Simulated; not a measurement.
Results of a calculation; reference values are marked as such.
Cl7+, configuration [Ne] (the NIST ground configuration).

Level of theory: non-relativistic Kohn-Sham, r2SCAN, spin-polarised, spherical densities, point nucleus; meta-GGA in the generalised Kohn-Sham scheme (a radial shooting solver on a logarithmic mesh with Libxc functionals).

Energy parts (hartree):
| part | energy |
|---|---|
| total | -445.16640 |
| kinetic | 444.80465 |
| electron-nucleus | -1006.45917 |
| Hartree | 141.36436 |
| exchange-correlation | -24.87624 |

Orbitals (lengths in bohr, moments of r in powers of bohr):
orbital,occ.,eigenvalue (hartree),<r^2>
1s,2,-106.3293,0.01122
2s,2,-14.21412,0.2292
2p,6,-11.97516,0.1979

The highest occupied level is 2p at -325.86 eV. Virial ratio -V/T = 2.00081.

The run behind this took 0.06 s of wall time on one thread (processor not recorded).
